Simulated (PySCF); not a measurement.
C₂HCl₂, charge +1, singlet, geometry from GFN2-xTB (a state made from the parent by changing its charge); PySCF with HF/def2-SVP.

The PySCF input:
```python
from pyscf import gto, scf

mol = gto.M(
    atom='''
Cl    2.12804866   -0.17491838    0.03181519
C     0.62387817    0.20128177    0.02174947
C    -0.59492509    0.60303816    0.01836077
Cl   -2.09549450   -0.20869094   -0.05006464
H    -0.72713936    1.69543894    0.06957912
''',
    basis='def2-svp',
    charge=1,
    verbose=4,
)

mf = scf.RHF(mol)
mf.kernel()
```

### Question
Write the output that PySCF gives for this input, abridged.

### Answer

```
PySCF version 2.14.0

[INPUT] verbose = 4
[INPUT] num. atoms = 5
[INPUT] num. electrons = 46
[INPUT] charge = 1
[INPUT] spin (= nelec alpha-beta = 2S) = 0
[INPUT] symmetry False subgroup None
[INPUT] Mole.unit = angstrom
[INPUT] Symbol           X                Y                Z      unit          X                Y                Z       unit  Magmom
[INPUT]  1 Cl     2.128048660000  -0.174918380000   0.031815190000 AA    4.021429147148  -0.330547832353   0.060121995701 Bohr   0.0
[INPUT]  2 C      0.623878170000   0.201281770000   0.021749470000 AA    1.178958876395   0.380367419168   0.041100541654 Bohr   0.0
[INPUT]  3 C     -0.594925090000   0.603038160000   0.018360770000 AA   -1.124245484732   1.139576965062   0.034696826736 Bohr   0.0
[INPUT]  4 Cl    -2.095494500000  -0.208690940000  -0.050064640000 AA   -3.959910700532  -0.394368721278  -0.094608458125 Bohr   0.0
[INPUT]  5 H     -0.727139360000   1.695438940000   0.069579120000 AA   -1.374094244792   3.203915257523   0.131485480788 Bohr   0.0

nuclear repulsion = 167.074994243175
number of shells = 31
number of NR pGTOs = 127
number of NR cGTOs = 69
basis = def2-svp
ecp = {}

******** <class 'pyscf.scf.hf.RHF'> ********
method = RHF
initial guess = minao
damping factor = 0
level_shift factor = 0
DIIS = <class 'pyscf.scf.diis.CDIIS'>
diis_start_cycle = 1
diis_space = 8
diis_damp = 0
SCF conv_tol = 1e-09
SCF conv_tol_grad = None
SCF max_cycles = 50
direct_scf = True
direct_scf_tol = 1e-13
Set gradient conv threshold to 3.16228e-05
Initial guess from minao.
init E= -995.779918673341
  HOMO = -0.226026353867312  LUMO = -0.0785237126353535  gap/eV = 4.01375
cycle= 1 E= -994.380628391736  delta_E=  1.4  |g|= 0.703  |ddm|=  2.6
  HOMO = -0.645622336102238  LUMO = -0.384388578716687  gap/eV = 7.10853
cycle= 2 E= -994.486041877817  delta_E= -0.105  |g|= 0.455  |ddm|= 1.35
  HOMO = -0.620415501075645  LUMO = -0.246362753932933  gap/eV = 10.17849
cycle= 3 E= -994.543194775708  delta_E= -0.0572  |g|= 0.0725  |ddm|= 0.529
  HOMO = -0.617904830167499  LUMO = -0.233034920474668  gap/eV = 10.47284
cycle= 4 E= -994.545685639567  delta_E= -0.00249  |g|= 0.0259  |ddm|= 0.132
  HOMO = -0.620810731660356  LUMO = -0.230616466269832  gap/eV = 10.61773
cycle= 5 E= -994.546192352514  delta_E= -0.000507  |g|= 0.00885  |ddm|= 0.0559
  HOMO = -0.621718920971548  LUMO = -0.230155046833969  gap/eV = 10.65500
cycle= 6 E= -994.546273285935  delta_E= -8.09e-05  |g|= 0.00479  |ddm|= 0.032
  HOMO = -0.621852499547076  LUMO = -0.229387524107188  gap/eV = 10.67952
cycle= 7 E= -994.546285728666  delta_E= -1.24e-05  |g|= 0.000984  |ddm|= 0.00996
  HOMO = -0.62175167447288  LUMO = -0.229183872214294  gap/eV = 10.68231
cycle= 8 E= -994.54628661227  delta_E= -8.84e-07  |g|= 0.000361  |ddm|= 0.00268
  HOMO = -0.62177476603486  LUMO = -0.229141224988997  gap/eV = 10.68410
cycle= 9 E= -994.546286710453  delta_E= -9.82e-08  |g|= 0.000113  |ddm|= 0.000865
  HOMO = -0.621762884593839  LUMO = -0.229140789117789  gap/eV = 10.68379
cycle= 10 E= -994.54628672477  delta_E= -1.43e-08  |g|= 2.92e-05  |ddm|= 0.000403
  HOMO = -0.621763768720702  LUMO = -0.229142103739491  gap/eV = 10.68378
cycle= 11 E= -994.546286725796  delta_E= -1.03e-09  |g|= 7.43e-06  |ddm|= 0.000123
  HOMO = -0.621763611803395  LUMO = -0.22914173026751  gap/eV = 10.68379
cycle= 12 E= -994.546286725861  delta_E= -6.55e-11  |g|= 2.84e-06  |ddm|= 3.25e-05
  HOMO = -0.621763779969503  LUMO = -0.229142130869516  gap/eV = 10.68378
Extra cycle  E= -994.546286725867  delta_E= -5.46e-12  |g|= 1.53e-06  |ddm|= 8.11e-06
converged SCF energy = -994.546286725867
```
